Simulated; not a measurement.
Values are calculated unless marked as measured or tabulated.
At II, 84 electrons, occupied as [Hg] 6p4. Code: a radial shooting solver on a logarithmic mesh with Libxc functionals. Model: Dirac Kohn-Sham, BLYP, spin-unpolarised, spherical densities, point nucleus; open shells are shared between the two j in proportion to 2j + 1.

Normalised radial functions P(r) = r R(r) (large component), r in bohr:

```
   r/bohr * 5p1/2, o 5p3/2, + 5d5/2 (the largest magnitude, 1.3, reaches the edge; | marks zero, & curves that meet)
 0.003137                             &*
 0.004251                             +&
 0.005761                             +o*
 0.007808                             + o*
  0.01058                             + o *
  0.01434                             +   o*
  0.01944                             |+   o *
  0.02634                             |+     &
   0.0357                             | +    &
  0.04838                             |   &o
  0.06557                           * |o    +
  0.08816                     *  o    |       +
   0.1195                   &         |      +
   0.1619                      o  *   | +
   0.2195                       +     |    o   *
   0.2974                  +          |             o*
   0.4031                     +       |   *    o
   0.5463             *     o         |    +
   0.7404  *  o                       |                 +
    1.003      o*                     |                     +
     1.36                o  *         |                +
    1.843                         o*  |        +
    2.498                            o*  +
    3.385                             &+
    4.588                             &
    6.218                             &
    8.427                             &
```

5p1/2: eigenvalue -147.33 eV, 3 radial nodes at r = 0.0597, 0.177, 0.430 bohr, <r> = 0.835 bohr, 90 % of the charge inside 1.20 bohr. 5p3/2: eigenvalue -117.43 eV, 3 radial nodes at r = 0.0688, 0.196, 0.471 bohr, <r> = 0.920 bohr, 90 % of the charge inside 1.32 bohr. 5d5/2: eigenvalue -46.512 eV, 2 radial nodes at r = 0.176, 0.496 bohr, <r> = 1.14 bohr, 90 % of the charge inside 1.69 bohr.

The run behind this took 0.34 s of wall time on one thread (processor not recorded).
